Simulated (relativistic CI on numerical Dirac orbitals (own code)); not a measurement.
# The 5f ions of charge 4+

Calculated at this level of theory: Dirac-Coulomb-Breit CI, orbitals from a KLI potential per configuration, a model potential for QED, valence Slater integrals scaled by 0.85 (own radial code, finite nucleus).

Each species is treated in one configuration, given outside its closed core, with all valence electrons in the open shell. Radial values are for the open shell of highest l, unscaled and averaged over j; ζ includes the Breit term. Labels give the leading LS character, summed over repeated terms.

| Ion | Configuration | Its lowest level | LS weight (%) | Next level | E (cm⁻¹) | F² (cm⁻¹) | F⁴ (cm⁻¹) | ζ (cm⁻¹) |
| --- | --- | --- | --- | --- | --- | --- | --- | --- |
| Pa4+ | 5f | 2F°_5/2 | 100 | 2F°_7/2 | 5500.9 |  |  | 1565 |
| U4+ | 5f2 | 3H_4 | 90 | 3F_2 | 5352 | 74200 | 48360 | 1842 |
| Np4+ | 5f3 | ? | ? | ? | ? | ? | ? | ? |
| Pu4+ | 5f4 | 5I_4 | 83 | 5I_5 | 4530.9 | 80540 | 52620 | 2434 |
| Am4+ | 5f5 | 6H°_5/2 | 69 | 6H°_7/2 | 3887.7 | 83510 | 54620 | 2752 |
| Cm4+ | 5f6 | J = 0 (mixed) | 45 | 7F_1 | 3395.4 | 86370 | 56530 | 3085 |
| Bk4+ | 5f7 | 8S°_7/2 | 78 | J = 7/2 (mixed) | 19979 | 89130 | 58390 | 3436 |
| Cf4+ | 5f8 | 7F_6 | 71 | J = 4 (mixed) | 4886.9 | 91820 | 60190 | 3804 |
| Es4+ | 5f9 | 6H°_15/2 | 67 | J = 9/2 (mixed) | 8104 | 94450 | 61940 | 4191 |
| Fm4+ | 5f10 | 5I_8 | 74 | J = 5 (mixed) | 12464 | 97010 | 63650 | 4596 |
| Md4+ | 5f11 | 4I°_15/2 | 89 | J = 9/2 (mixed) | 10017 | 99520 | 65330 | 5022 |
| No4+ | 5f12 | 3H_6 | 97 | 3F_4 | 3866.4 | 102000 | 66970 | 5467 |
| Lr4+ | 5f13 | 2F°_7/2 | 100 | 2F°_5/2 | 20705 |  |  | 5934 |

Fill in the row of Np4+.

Its lowest level 4I°_9/2; LS weight (%) 85; Next level 4I°_11/2; E (cm⁻¹) 5399.6; F² (cm⁻¹) 77450; F⁴ (cm⁻¹) 50540; ζ (cm⁻¹) 2131.

Cost: 13 timed runs behind this took 0.16 to 0.24 s of wall time each (median 0.18 s), on one thread (processor not recorded).
